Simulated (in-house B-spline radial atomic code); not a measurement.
Radial electron density of the polonium ion Po⁷⁺, [Xe] (4f5/2)5 (4f7/2)8 (5d3/2)4 (5d5/2)5 (6d3/2)1. Level of theory: Dirac-Hartree-Fock, average of the jj configuration, Fermi nucleus of rms radius 5.5628 fm; calculated with an all-electron radial atomic-structure program (B-spline basis).

Columns: r (bohr), 4πr²n(r) (electrons per bohr), bar.

```
0.000372     3.26 #
0.000465    4.602 #
0.000582    6.469 ##
0.000727    9.009 ###
0.000909    12.47 ###
 0.00114     17.2 #####
 0.00142    23.24 ######
 0.00178     31.3 #########
 0.00222    41.24 ###########
 0.00278    53.57 ###############
 0.00347    67.75 ###################
 0.00434    83.41 #######################
 0.00543    99.12 ############################
 0.00678    112.7 ###############################
 0.00848    121.9 ##################################
  0.0106    124.7 ###################################
  0.0133    120.8 ##################################
  0.0166    113.7 ################################
  0.0207    109.9 ###############################
  0.0259    116.2 ################################
  0.0324    133.9 #####################################
  0.0405    153.1 ###########################################
  0.0506    158.3 ############################################
  0.0633      144 ########################################
  0.0791    127.6 ###################################
  0.0989    132.1 #####################################
   0.124    149.2 #########################################
   0.155    141.1 #######################################
   0.193    105.4 #############################
   0.242    85.73 ########################
   0.302    97.95 ###########################
   0.378    97.25 ###########################
   0.472    66.17 ##################
    0.59    37.97 ###########
   0.738    29.43 ########
   0.923    24.93 #######
    1.15    15.56 ####
    1.44    6.407 ##
     1.8    2.006 #
    2.25   0.8508 
    2.82   0.4818 
    3.52   0.1727 
    4.41  0.02735 
    5.51 0.001666 
    6.89 3.035e-05 
    8.61 1.248e-07
```

On this grid the curve has 4 maxima, near 0.0106, 0.0506, 0.124, 0.302 bohr.

The 4f5/2 radial function P(r) = rR(r), positive near the nucleus, with its small component Q(r) (sign convention: Q ≈ (P' + κP/r)/2c):

```
r (bohr)         P           Q
  0.0207  0.003083    0.003193
  0.0324   0.01384    0.009239
  0.0506   0.05599     0.02341
  0.0791    0.1953     0.04938
   0.124    0.5504     0.08017
   0.193     1.133     0.09029
   0.302     1.588     0.06195
   0.472     1.356     0.02113
   0.738    0.6316    0.001578
    1.15    0.1391  -0.0006249
     1.8   0.01082  -9.161e-05
```

Time and hardware: the calculation behind this needed 1.5 s (wall time) on one thread (processor not recorded).
